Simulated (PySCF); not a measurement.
Choosing a molecule for a target property.

All species are isolated and taken at one optimised geometry, non-relativistic unless stated. Electronic properties by PySCF.

The conformers computed, where there is a choice (atom-mapped SMILES and torsion angles):
- `[O:1]=[CH:2]/[CH:3]=[C:4]1/[CH2:5][C@@H:6]1[CH2:7][NH:8][CH:9]=[O:10]`: O1–C2–C3–C4 -12°, C5–C6–C7–N8 -156°, C6–C7–N8–C9 -119°, C7–N8–C9–O10 -5°
- `[CH:1]#[C:2][Si@:3]1([CH3:4])[CH2:5][C@H:6]([CH:7]([F:8])[F:9])[CH2:10]1`: C5–C6–C7–F8 -176°
- `[CH3:1][C:2]([CH3:3])([CH3:4])[c:5]1[cH:6][n:7][nH:8][n:9]1`: C1–C2–C5–C6 121°
- `[N:1]#[C:2][S:3][c:4]1[cH:5][cH:6][cH:7][s:8]1`: C2–S3–C4–C5 0°
- `[F:1][CH:2]([F:3])[c:4]1[cH:5][cH:6][cH:7][cH:8][cH:9]1`: F1–C2–C4–C5 -61°
- `[CH2:1]=[CH:2][P@H:3](=[S:4])[C:5]([CH3:6])([CH3:7])[CH3:8]`: C1–C2–P3–S4 13°, C2–P3–C5–C6 -49°

(1) Wanted: HOMO–LUMO gap below 5 eV (PBE0/pcSseg-1) and dipole moment above 3.3 D (PBE0/pcSseg-1), at GFN2-xTB geometries. Which candidate meets both?
A. `N#CSc1cccs1`
B. `C#C[Si@]1(C)C[C@H](C(F)F)C1`
C. `CC(C)(C)c1cn[nH]n1`
D. `O=C/C=C1/C[C@@H]1CNC=O`
E. `FC(F)C1=CC=CC=C1`
F. `C=C[P@H](=S)C(C)(C)C`

## Answers

(1) D. Computed values:
| species | HOMO–LUMO gap | dipole moment |
| --- | --- | --- |
| O=C/C=C1/C[C@@H]1CNC=O | 4.82 eV | 5.72 D |
| C=C[P@H](=S)C(C)(C)C | 5.65 eV | 4.35 D |
| N#CSc1cccs1 | 5.80 eV | 3.52 D |
| FC(F)C1=CC=CC=C1 | 6.91 eV | 2.45 D |
| CC(C)(C)c1cn[nH]n1 | 7.54 eV | 0.51 D |
| C#C[Si@]1(C)C[C@H](C(F)F)C1 | 7.65 eV | 3.09 D |

Run times: 6 timed runs behind this (PBE0/pcSseg-1 NMR shielding; inputs of 11 to 21 atoms) took 19 s to 2.5 min of wall time each (median 42 s), on one thread of various Arm Neoverse and Intel Xeon processors (where recorded). Some hosts were shared with other jobs, which can slow a run.
